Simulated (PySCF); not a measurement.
## Electron correlation in At(3+) (astatine, charge +3)

[Xe] 4f14 5d10 6s2 6p2, high-spin 3P determinant. Calculation: PySCF 2.14, in aug-cc-pVQZ-PP with ECP60MDF (7s7p5d3f2g, 92 functions); a scalar-relativistic core potential. Frozen: 5s2 5p6 5d10; 4 electrons correlated.

MP2 pair energies summed by pair of shells (mhartree):

```json
{"pair": "6s-6p", "energy": "-28.10", "share (%)": "63.1"}
{"pair": "6s-6s", "energy": "-12.14", "share (%)": "27.3"}
{"pair": "6p-6p", "energy": "-4.26", "share (%)": "9.6"}
```

Total MP2 correlation energy: -44.50 mhartree.

Same-spin part -7.54 and opposite-spin part -36.96 mhartree; SCS-MP2 scales them by 1/3 and 6/5 to -46.86 mhartree.

Spin-orbit coupling is strong in this species, so the high-spin LS determinant is a model state.
